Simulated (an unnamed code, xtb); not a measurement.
**Isomers of CH6AlB2F in order of energy**

3 gas-phase structures of CH6AlB2F, found in a search over its isomers (lower ones may exist). Each was relaxed with GFN2-xTB; where two conformers were screened, the lower at r2SCAN-D4/def2-SVP//GFN2-xTB is listed:

A. a singlet given by its coordinates
B. `BC[BH][AlH][F]`, a singlet
C. a singlet given by its coordinates

C (Å):

```
atom    x (Å)    y (Å)    z (Å)
   C  -0.3894  -0.3931   0.5675
  Al  -0.7650   1.5799   0.8572
   B   0.5161   0.1523  -0.5585
   B   0.2373  -0.8376   1.9005
   F   0.1746   2.6917   1.6255
   H   0.1850   0.0812  -1.6857
   H   1.5709   0.6180  -0.3048
   H  -1.3079  -0.8914   0.2488
   H  -0.1952  -1.7607   2.4822
   H   1.1763  -0.2760   2.3300
   H  -2.1194   2.1665   0.4660
```

Close contacts (Å): C1–Al2 2.03, C1–B3 1.54, C1–B4 1.54, Al2–B3 2.38, Al2–F5 1.65, C1–H8 1.09, Al2–H11 1.53, B3–H6 1.18, B3–H7 1.18, B4–H9 1.17, B4–H10 1.18.

A (Å):

```xyz
11

C    -0.7158    1.0946    0.9087
Al   -2.0592   -0.3795    1.0582
B    -1.9902    2.4075   -1.2248
B    -0.9251    1.3326   -0.6119
F    -3.6882   -0.1480    1.1748
H    -3.1299    2.1404   -1.3352
H    -1.6998    3.4777   -1.6082
H    -0.2957    0.6245   -1.3231
H     0.2512    0.6799    1.2048
H    -0.9851    1.9185    1.5773
H    -1.6970   -1.8633    1.1063
```

Close contacts (Å): C1–Al2 2.00, C1–B4 1.55, Al2–B4 2.65, Al2–F5 1.65, B3–B4 1.63, C1–H9 1.09, C1–H10 1.09, Al2–H11 1.53, B3–H6 1.18, B3–H7 1.17, B4–H8 1.18.

**Question.** Estimate their order in r2SCAN-D4/def2-SVP//GFN2-xTB energy at these geometries, lowest first.

**Answer.** Calculated order at r2SCAN-D4/def2-SVP//GFN2-xTB: C (0.0), A (11.4), B (21.6) kcal/mol.

Energies above the lowest of each column, in kcal/mol:

```json
{"structure": "C", "GFN2-xTB": "0.0", "HF/STO-3G": "0.0", "r2SCAN-D4/def2-SVP//GFN2-xTB": "0.0"}
{"structure": "A", "GFN2-xTB": "15.7", "HF/STO-3G": "8.7", "r2SCAN-D4/def2-SVP//GFN2-xTB": "11.4"}
{"structure": "B", "GFN2-xTB": "18.5", "HF/STO-3G": "21.4", "r2SCAN-D4/def2-SVP//GFN2-xTB": "21.6"}
```

Every level run on C puts it lowest or level with the lowest. Some further structures that were screened fall inside this span and aren't listed. Flexible structures stand in one conformer each, not always the lowest. No reliable frequencies are at hand for these structures.

Programs: unnamed code, xtb 6.7.1.

Wall times with 11 atoms in the input: unnamed code (11 runs), 0.12 s to 1.8 min each. They ran on 2 threads of Arm Neoverse V2. Each time covers all that its run computed. The hosts were shared with other jobs. The unnamed code was a development build.
